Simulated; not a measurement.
**A barrier at the coupled-cluster level**

Start structure (CH$_{10}$F$_{2}$O$_{2}$Si$_{2}$, closed shell), relaxed at PBE0-D4/def2-TZVP:

```tsv
atom	x (Å)	y (Å)	z (Å)
Si1	-0.2050	1.2527	-0.4722
Si2	1.7863	0.1021	-0.9221
F3	-1.4620	0.3124	-0.8626
F4	-0.3169	2.4585	-1.5232
C5	-0.4819	1.9466	1.2128
H6	-0.4279	-1.8563	0.7008
O7	0.1452	-1.2233	1.1729
H8	-1.3701	-2.9903	-1.2409
O9	-1.6642	-2.5030	-0.4680
H10	1.5060	-1.2526	-1.4662
H11	2.6329	-0.0029	0.2942
H12	2.5666	0.8481	-1.9510
H13	-0.5065	1.1390	1.9450
H14	-1.4281	2.4933	1.2420
H15	0.3213	2.6395	1.4756
H16	0.7928	-1.7436	1.6516
H17	-1.8888	-1.6203	-0.7886
```

The step: CH₆F₂Si₂ ([CH3][Si]([F])([F])[SiH3]) + H₂O + H₂O → CH₄F₂OSi ([CH3][Si]([OH])([F])[F]) + SiH₄ + H₂O; bonds formed: Si1–O7, Si2–H8, H6–O9; bonds broken: Si1–Si2, H6–O7, H8–O9. Program: an electronic-structure code. Basis: def2-TZVPP and def2-QZVPP. Cores are frozen in the correlated methods. Extrapolation: Hartree–Fock as exp(−7.88 √X), correlation as X^−2.97. Energies below are by CCSD(T) at an estimated basis limit (MP2 extrapolated from triple and quadruple zeta, plus CCSD(T) − MP2 in triple zeta).

What are the electronic barrier and the energy of the step, from the start structure to the end structure? (To be estimated.)

By the calculation: Barrier 198.2 kJ/mol; step energy -105.8 kJ/mol (downhill); reverse barrier, their difference, 304.1 kJ/mol. Barrier and step energy count from the start structure, the reverse barrier from the end structure.

The saddle point: One imaginary mode of 964i cm⁻¹.
| pair | start (Å) | saddle (Å) | end (Å) |
| --- | --- | --- | --- |
| Si1–O7 | 2.99 | 1.78 | 1.63 |
| Si2–H8 | 4.43 | 1.91 | 1.48 |
| H6–O9 | 1.82 | 1.04 | 0.96 |
| Si1–Si2 | 2.34 | 2.57 | 5.32 |
| H6–O7 | 0.98 | 1.49 | 2.06 |
| H8–O9 | 0.96 | 1.20 | 2.99 |

Zero-point energy (harmonic, PBE0-D4): ZPE is 308.0 kJ/mol at the start and 299.3 kJ/mol at the saddle, so the barrier goes from 198.2 to 189.4 kJ/mol.

No T1 diagnostic of these runs exceeds 0.013.

Labels in which every atom is bracketed show which atoms are joined, not bond orders.

For scale, one of the runs: CCSD(T)/def2-TZVPP, 379 basis functions, launched by `dft run in.yaml --threads 4 --pin off --events-out ev --progress --plain --max-ram 46080MiB --backend cuda --devices 0, --max-vram 37GiB`. The run took 17 s on 4 CPU threads of an AMD EPYC 7R13 and a share of one NVIDIA H100 (shared host), with 0.91 GiB of host memory at its peak.
